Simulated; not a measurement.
Born–Oppenheimer molecular dynamics of C2H8N2Si (13 atoms, charge 0, multiplicity 1). It starts at the highest image of a converged band. Of that band: Neighbouring images differ by up to 1.6 eV, so the band resolves the path poorly. A vibrational analysis at the climbing image gives one clearly imaginary mode, 1205i cm⁻¹: a first-order saddle point.

Theory: RKS PBE0/def2-SVP.

| Quantity | Value |
| --- | --- |
| ensemble | NVE (velocity Verlet) |
| time step | 0.5 fs |
| steps asked | 200 |
| starting velocities drawn for | 100 K |
| seed | 2939 |

First frame:

```xyz
13
Properties=species:S:1:pos:R:3
C -1.103 1.272 0.032
Si 0.175 -0.067 0.257
N 1.495 0.519 1.171
C -0.155 -1.839 0.208
N 0.464 -0.924 -1.302
H -1.510 1.584 1.006
H -0.673 2.165 -0.450
H -1.938 0.917 -0.589
H 2.221 -0.123 1.466
H 1.831 1.471 1.091
H -1.198 -2.122 -0.016
H 0.684 -1.989 -0.849
H -0.272 -0.899 -2.011
```

(1) What does the run give?

(2) What happens to the structure?

(3) How do temperature and energy run in time?

## Answers

(1) All steps were run.

| Item | Value |
| --- | --- |
| steps done | 200 |
| time covered | 100 fs |
| mean temperature over the second half | 440 K |
| spread of the potential energy over the second half | 8.3 meV per atom |
| mean potential energy of the second half above the start | -37.2 meV per atom |

The conserved energy stayed within 0.075 meV per atom of its start (net change -0.0071 meV per atom), so the integration is sound. The kinetic energy rose, since the run started high on the potential surface and went downhill. A run of 0.1 ps of so small a system gives no equilibrium averages. The orbitals stay closed-shell, which can raise the energy where a bond breaks towards radicals; this wasn't checked here.

(2) Between its relaxed ends the band would form N5–H12 and break C4–H12. These pairs go: N5–H12 1.18 → 1.06 Å, C4–H12 1.36 → 2.24 Å. In the last frame they stand as after the step (other bonds may differ from the relaxed reactants and products). Also joined: C4–N5 1.87 → 1.53 Å. It ends as one piece, C2H8N2Si. Pairs count as bonded within 1.25 times the sum of covalent radii (0.12 Å more for H–H). The details hang on the random start.

(3) 
```csv
time (fs),T (K),potential energy less start (eV),conserved less start (meV/atom)
0.0,100,0.000,0.00
5.0,68,0.045,0.02
10.0,87,0.019,0.03
15.0,209,-0.154,0.04
20.0,399,-0.425,0.03
25.0,382,-0.400,0.04
30.0,295,-0.277,0.06
35.0,196,-0.135,0.07
40.0,243,-0.202,0.06
45.0,482,-0.543,0.01
50.0,584,-0.689,-0.03
55.0,450,-0.497,-0.01
60.0,508,-0.581,-0.04
65.0,591,-0.698,-0.05
70.0,383,-0.403,0.01
75.0,388,-0.409,0.00
80.0,410,-0.441,0.00
85.0,318,-0.309,0.05
90.0,407,-0.436,0.01
95.0,459,-0.511,-0.04
100.0,435,-0.476,-0.01
```

The run took 5.5 min on 2 threads of Intel(R) Xeon(R) 6975P-C (Granite Rapids) (shared host), peak memory 0.28 GiB.
